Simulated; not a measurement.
Reactions of C2H9NSSi (`CC(S)N[SiH3]`).

Calculated with an electronic-structure code (gas phase, PBE0-D4/def2-TZVP geometries, no zero-point term in ΔE). CBS: MP2 limit from def2 TZ/QZ plus the TZ coupled-cluster correction, frozen cores. This one scheme is used for every species, atoms too. DFT in def2-TZVPP. B3LYP here is the variant with VWN-RPA as its local correlation; programs differ in this. Open shells (•) are unrestricted, without spin–orbit coupling. Spin–orbit coupling would lower the free atoms: a little for C, S, Si. Elements past krypton have def2 core potentials. For Mg, Se, Sn outer-core shells are correlated without core-valence functions, so the limit isn't a true one: a few kJ/mol of doubt a bond, and 10 to 20 or more in all where bonds break to atoms. Scalar relativity is left out up to krypton. Each species was taken in one conformer, which may not be the lowest.

```tsv
reaction	CCSD(T)/CBS(def2) (kJ/mol)
`CC(S)N[SiH3]` + H₂ → `CCS` + `N[SiH3]`	-76
`CC(S)N[SiH3]` + `C[O][Al]([OH])[F]` → `C[O][Al]([F])[O][SiH3]` + `CC(N)S`	?
`CC(S)N[SiH3]` + `[OH][Mg][SH]` → `[SiH3][O][Mg][SH]` + `CC(N)S`	-68
`CC(S)N[SiH3]` + `O=C[SeH]` → `O=C([SiH3])[SeH]` + `CC(N)S`	61
`CC(S)N[SiH3]` + `[OH][Sn][OH]` → `[OH][Sn][O][SiH3]` + `CC(N)S`	?
`CC(S)N[SiH3]` + propane → `CC(C)C(C)S` + `N[SiH3]`	-27
`CC(S)N[SiH3]` + NH₃ → `CC(N)N[SiH3]` + H₂S	?
`CC(S)N[SiH3]` → 2 C• + 9 H• + N• + S• + Si•	4859
`CC(S)N[SiH3]` + `O[SiH](O)[SiH3]` → `O[SiH]([SiH3])O[SiH3]` + `CC(N)S`	-47
`CC(S)N[SiH3]` + `O[Si](Cl)(Cl)Cl` → `[SiH3]O[Si](Cl)(Cl)Cl` + `CC(N)S`	-51
```

(1) Fill in the missing values. (Best estimate.)

Largest T1 diagnostic: 0.018, for `[OH][Sn][OH]`.

Results:

(1) The calculation gave: `CC(S)N[SiH3]` + `C[O][Al]([OH])[F]` → `C[O][Al]([F])[O][SiH3]` + `CC(N)S`: -52.5 kJ/mol; `CC(S)N[SiH3]` + `[OH][Sn][OH]` → `[OH][Sn][O][SiH3]` + `CC(N)S`: -51.7 kJ/mol; `CC(S)N[SiH3]` + NH₃ → `CC(N)N[SiH3]` + H₂S: +16.1 kJ/mol.

Wall-clock times of runs on species here (2 to 18 atoms): PBE0-D4/def2-TZVPP single point (22 runs), 0.05 to 11 s each on 2 to 4 threads, plus one NVIDIA H100 GPU for 3 of the runs; PBE0-D4/def2-TZVP vibrational analysis (16 runs), 0.15 s to 4 min each on 2 to 4 threads, plus one NVIDIA H100 GPU for 2 of the runs. They ran on various AMD EPYC, Arm Neoverse and Intel Xeon processors (where recorded). Some hosts and some GPUs were shared, so the times are rough. The program was a development build.
